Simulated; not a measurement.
Calculated with an electronic-structure code (gas phase, PBE0-D4/def2-TZVP geometries, no zero-point term in ΔE). CCSD(T)/CBS adds triple-zeta CCSD(T) − MP2 to the extrapolated MP2 energy (def2 sets, frozen cores). Functionals use def2-TZVPP. For Sc outer-core shells are correlated without core-valence functions, which leaves a few kJ/mol of doubt a bond. Scalar relativity is left out up to krypton. One conformer a species, not always the lowest.

Reaction (ligand exchange at the Si–O bond): `[F][Sc]([Cl])[O][SiH3]` + `N=C=C(O)F` → `OC(F)=C=N[SiH3]` + `[OH][Sc]([F])[Cl]`

```
          level  ΔE (eV)
         PBE-D4     0.54
CCSD/def2-TZVPP     0.65
```

(1) What does CCSD(T)/CBS give? (An estimate is asked.)

Largest T1 diagnostic among the species: 0.016.

Answers

(1) The calculation gave: +0.64 eV. The listed levels differ from it by -0.10, 0.01 eV.

In def2-TZVPP, CCSD(T) changes the Hartree–Fock value by −0.06 eV (the triples alone add −0.01 eV) and MP2 changes it by −0.11 eV.

CCSD(T)/CBS has its own doubt, a few kJ/mol and more with outer-core shells, so smaller differences from it don't rank the levels.

Wall-clock times of runs on species here: CCSD(T)/def2-TZVPP single point (4 runs), 5.5 s to 3 min each. They ran on 2 to 4 threads of various AMD EPYC and Arm Neoverse processors (where recorded), plus one NVIDIA H100 GPU for one of the runs. Some shared hosts and GPUs; development build.
